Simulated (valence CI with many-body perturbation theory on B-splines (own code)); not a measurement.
Fr⁸²⁺: E2, E3, M1, M2 decay

Method: relativistic CI+MBPT: three valence electrons over a frozen Dirac-Fock core [He], radial functions for each j: 11 s, 11 p, 10 d, 8 f, 5 g, 2 h, with the one-electron correlation potential Σ1 (screened to all orders), the two-electron term Σ2, the three-electron term Σ3, Breit, model QED; selected single and double excitations, second order for the rest, scaled by the run's own slope (own B-spline code, finite nucleus).

The last digits are not significant, and no measured levels were compared; by estimate large intervals hold to a few tenths of a per cent, small ones and those within an open d or f shell to about a per cent.

Lines 1 to 50 of 82 in falling wavelength, among levels below 197250 × 10³ cm⁻¹, chosen from the decays that carry over 1 % of a level's rate. Wavelengths and rates use the calculated energies. Electric multipoles are in the length gauge, E1 and E2 with the static RPA response of the core. S is in atomic units (e²a₀⁴ for E2 and M2, e²a₀⁶ for E3), for M1 in squared Bohr magnetons. Weak lines are less certain than strong ones. Lines between different terms over intervals too small for the method are left out, as are lines whose strength nearly cancels. The highest levels of a list are the least certain.

Levels are named by their leading jj configuration (3d3/2^4 stands for four electrons in 3d with j = 3/2), which in mixed levels can hold well under half, so a name can repeat and another be missing. Letters in brackets count levels of one name in rising energy.

| λ vac (Å) | Upper | Lower | Type | A (s⁻¹) | S (a.u.) |
| --- | --- | --- | --- | --- | --- |
| 4.118 | (2s 2p1/2 2p3/2) J=3/2 [a] | (2s 2p1/2^2) J=1/2 | M1 | 1.46e+11 | 1.51e+00 |
| 4.060 | (2s 2p1/2 2p3/2) J=5/2 | (2s 2p1/2^2) J=1/2 | E2 | 1.80e+09 | 1.06e-05 |
| 4.030 | (2s 2p3/2 3d5/2) J=9/2 | (2s 2p1/2 3d5/2) J=7/2 | M1 | 1.32e+11 | 3.21e+00 |
| 3.979 | (2s^2 2p3/2) J=3/2 | (2s^2 2p1/2) J=1/2 | M1 | 1.30e+11 | 1.22e+00 |
| 3.627 | (2s 2p1/2 2p3/2) J=5/2 | (2s^2 2p1/2) J=1/2 | M2 | 3.05e+08 | 1.02e-06 |
| 1.828 | (2s 2p1/2 5g9/2) J=9/2 [b] | (2s 2p1/2 3d5/2) J=5/2 [b] | E2 | 3.01e+12 | 5.48e-04 |
| 1.828 | (2s 2p1/2 5g9/2) J=7/2 | (2s 2p1/2 3d5/2) J=3/2 | E2 | 2.87e+12 | 4.18e-04 |
| 1.826 | (2s 2p1/2 5g9/2) J=9/2 [a] | (2s 2p1/2 3d5/2) J=5/2 [a] | E2 | 3.45e+12 | 6.25e-04 |
| 1.826 | (2s^2 5g9/2) J=9/2 | (2s^2 3d5/2) J=5/2 | E2 | 3.16e+12 | 5.73e-04 |
| 1.825 | (2s 2p1/2 5g9/2) J=11/2 | (2s 2p1/2 3d5/2) J=7/2 | E2 | 3.66e+12 | 7.93e-04 |
| 1.772 | (2s 2p1/2 5g7/2) J=5/2 | (2s 2p1/2 3d3/2) J=1/2 | E2 | 2.26e+12 | 2.11e-04 |
| 1.771 | (2s 2p1/2 5g7/2) J=7/2 [b] | (2s 2p1/2 3d3/2) J=3/2 [b] | E2 | 2.31e+12 | 2.87e-04 |
| 1.769 | (2p1/2^2 5g7/2) J=7/2 | (2p1/2^2 3d3/2) J=3/2 | E2 | 3.40e+12 | 4.21e-04 |
| 1.767 | (2s^2 5g7/2) J=7/2 | (2s^2 3d3/2) J=3/2 | E2 | 3.39e+12 | 4.17e-04 |
| 1.767 | (2s 2p1/2 5g7/2) J=7/2 [a] | (2s 2p1/2 3d3/2) J=3/2 [a] | E2 | 3.05e+12 | 3.75e-04 |
| 1.766 | (2s 2p1/2 5g7/2) J=9/2 | (2s 2p1/2 3d3/2) J=5/2 | E2 | 3.36e+12 | 5.15e-04 |
| 0.9800 | (2s 2p1/2 3p1/2) J=1/2 [a] | (2s 2p1/2 2p3/2) J=3/2 [a] | E2 | 6.32e+12 | 1.02e-05 |
| 0.9775 | (2s^2 3p1/2) J=1/2 | (2s^2 2p3/2) J=3/2 | E2 | 8.04e+12 | 1.28e-05 |
| 0.9775 | (2s^2 3p1/2) J=1/2 | (2s^2 2p3/2) J=3/2 | M1 | 3.39e+11 | 2.35e-02 |
| 0.9233 | (2s 2p3/2 3p3/2) J=7/2 | (2s 2p3/2^2) J=3/2 | E2 | 2.95e+11 | 1.41e-06 |
| 0.9139 | (2s 2p3/2 3p3/2) J=7/2 | (2s 2p3/2^2) J=5/2 | E2 | 2.93e+12 | 1.33e-05 |
| 0.9129 | (2s 2p3/2 3p3/2) J=1/2 [b] | (2s 2p3/2^2) J=3/2 | E2 | 5.12e+12 | 5.80e-06 |
| 0.9114 | (2s^2 3p3/2) J=3/2 | (2s^2 2p3/2) J=3/2 | E2 | 4.16e+12 | 9.34e-06 |
| 0.9037 | (2s 2p3/2 3p3/2) J=1/2 [b] | (2s 2p3/2^2) J=5/2 | E2 | 1.57e+12 | 1.69e-06 |
| 0.8943 | (2s 2p3/2 3d5/2) J=9/2 | (2s 2p3/2^2) J=5/2 | M2 | 3.22e+11 | 1.64e-06 |
| 0.8943 | (2s 2p3/2 3d5/2) J=9/2 | (2s 2p3/2^2) J=5/2 | E3 | 2.05e+10 | 2.99e-07 |
| 0.7443 | (2s 2p3/2 3p3/2) J=7/2 | (2s 2p1/2 2p3/2) J=5/2 | E2 | 2.05e+12 | 3.35e-06 |
| 0.7424 | (2s 2p3/2 3p3/2) J=7/2 | (2s 2p1/2 2p3/2) J=3/2 [a] | E2 | 3.42e+12 | 5.52e-06 |
| 0.7418 | (2s 2p3/2 3p3/2) J=1/2 [b] | (2s 2p1/2 2p3/2) J=3/2 [b] | E2 | 4.76e+12 | 1.91e-06 |
| 0.7415 | (2s^2 3p3/2) J=3/2 | (2s^2 2p1/2) J=1/2 | E2 | 5.31e+12 | 4.25e-06 |
| 0.7313 | (2s 2p3/2 3d5/2) J=9/2 | (2s 2p1/2 2p3/2) J=5/2 | M2 | 1.62e+11 | 3.02e-07 |
| 0.7313 | (2s 2p3/2 3d5/2) J=9/2 | (2s 2p1/2 2p3/2) J=5/2 | E3 | 2.24e+10 | 7.96e-08 |
| 0.7294 | (2s 2p3/2 3d5/2) J=9/2 | (2s 2p1/2 2p3/2) J=3/2 [a] | E3 | 4.67e+10 | 1.63e-07 |
| 0.7291 | (2p1/2 2p3/2 3d3/2) J=5/2 [a] | (2s 2p1/2 2p3/2) J=1/2 | E2 | 9.51e+12 | 1.05e-05 |
| 0.7284 | (2p1/2 2p3/2 3d3/2) J=7/2 | (2s 2p1/2 2p3/2) J=3/2 [b] | E2 | 1.53e+13 | 2.24e-05 |
| 0.7269 | (2s 2p1/2 3d3/2) J=5/2 | (2s^2 2p1/2) J=1/2 | E2 | 2.16e+13 | 2.35e-05 |
| 0.7262 | (2p1/2^2 3d3/2) J=3/2 | (2s 2p1/2^2) J=1/2 | E2 | 3.10e+13 | 2.23e-05 |
| 0.7250 | (2p1/2 2p3/2 3d3/2) J=5/2 [a] | (2s 2p1/2 2p3/2) J=5/2 | E2 | 7.29e+12 | 7.83e-06 |
| 0.7243 | (2p1/2 2p3/2 3d3/2) J=7/2 | (2s 2p1/2 2p3/2) J=5/2 | E2 | 1.31e+13 | 1.86e-05 |
| 0.7232 | (2p1/2 2p3/2 3d3/2) J=5/2 [a] | (2s 2p1/2 2p3/2) J=3/2 [a] | E2 | 1.33e+13 | 1.41e-05 |
| 0.7232 | (2p1/2 2p3/2 3d3/2) J=3/2 [a] | (2s 2p1/2 2p3/2) J=3/2 [a] | E2 | 2.22e+13 | 1.57e-05 |
| 0.7228 | (2p1/2 2p3/2 3d3/2) J=1/2 [a] | (2s 2p1/2 2p3/2) J=3/2 [a] | E2 | 2.82e+13 | 9.94e-06 |
| 0.7225 | (2p1/2 2p3/2 3d3/2) J=7/2 | (2s 2p1/2 2p3/2) J=3/2 [a] | E2 | 2.81e+12 | 3.95e-06 |
| 0.7187 | (2p3/2^2 3d5/2) J=7/2 | (2s 2p3/2^2) J=3/2 | E2 | 1.20e+13 | 1.64e-05 |
| 0.7179 | (2p3/2^2 3d5/2) J=1/2 | (2s 2p3/2^2) J=3/2 | E2 | 2.99e+13 | 1.02e-05 |
| 0.7166 | (2s 2p3/2 3d5/2) J=3/2 [a] | (2s^2 2p3/2) J=3/2 | E2 | 4.05e+13 | 2.74e-05 |
| 0.7163 | (2s 2p1/2 3d5/2) J=3/2 | (2s^2 2p1/2) J=1/2 | E2 | 3.99e+13 | 2.69e-05 |
| 0.7163 | (2s 2p1/2 3d5/2) J=5/2 [b] | (2s^2 2p1/2) J=1/2 | E2 | 3.33e+13 | 3.37e-05 |
| 0.7159 | (2p1/2^2 3d5/2) J=5/2 | (2s 2p1/2^2) J=1/2 | E2 | 3.10e+13 | 3.12e-05 |
| 0.7158 | (2s 2p3/2 3d5/2) J=1/2 | (2s^2 2p3/2) J=3/2 | E2 | 2.96e+13 | 9.94e-06 |

Run time: the calculation behind this took 94 s on one thread of Arm Neoverse V1. The host was shared with other jobs, which can slow a run.
